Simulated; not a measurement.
`B[SiH2]C=N` + `BCC(C)O` → `N=C[SiH2]O` + `BCC(B)C`  (redistribution)

Computed with an electronic-structure code on PBE0-D4/def2-TZVP structures; ΔE is electronic, products minus reactants. CCSD(T)/CBS adds triple-zeta CCSD(T) − MP2 to the extrapolated MP2 energy (def2 sets, frozen cores). Functionals use def2-TZVPP. One conformer a species, not always the lowest.

Problem. Is it downhill or uphill in electronic energy at CCSD(T)/CBS, and by how much? (An estimate is asked.)

Solution. The program gave: Downhill: ΔE = -49.0 kcal/mol.

Problem. What do these levels give: r2SCAN-D4, PBE, CCSD(T)/def2-TZVPP, MP2/def2-QZVPP, SCS-MP2/def2-QZVPP, MP2/CBS(def2)? (An estimate is asked.)

Solution. Computed: r2SCAN-D4 -49.9, PBE -47.7, CCSD(T)/def2-TZVPP -48.0, MP2/def2-QZVPP -55.2, SCS-MP2/def2-QZVPP -49.8, MP2/CBS(def2) -55.5 kcal/mol.

Largest T1 diagnostic among the species: 0.014.

In def2-TZVPP, CCSD(T) changes the Hartree–Fock value by −13.2 kcal/mol (the triples alone add −2.2 kcal/mol) and MP2 changes it by −19.8 kcal/mol. The D4 term adds −1.7 kcal/mol with B3LYP and −0.8 kcal/mol with PBE0; it sums over pairs of atoms, weighted by their polarisabilities, and B3LYP, whose exchange is more repulsive, gets the larger term.

B3LYP here is the variant with VWN-RPA as its local correlation; programs differ in this.

Wall-clock times of runs on species here (9 to 15 atoms): PBE0-D4/def2-TZVPP single point (4 runs), 2.3 to 2.8 s each; CCSD(T)/def2-TZVPP single point (4 runs), 63 s to 5.7 min each. They ran on 2 to 4 threads of various AMD EPYC, Arm Neoverse and Intel Xeon processors. The hosts were shared, so the times are rough. The program was a development build.
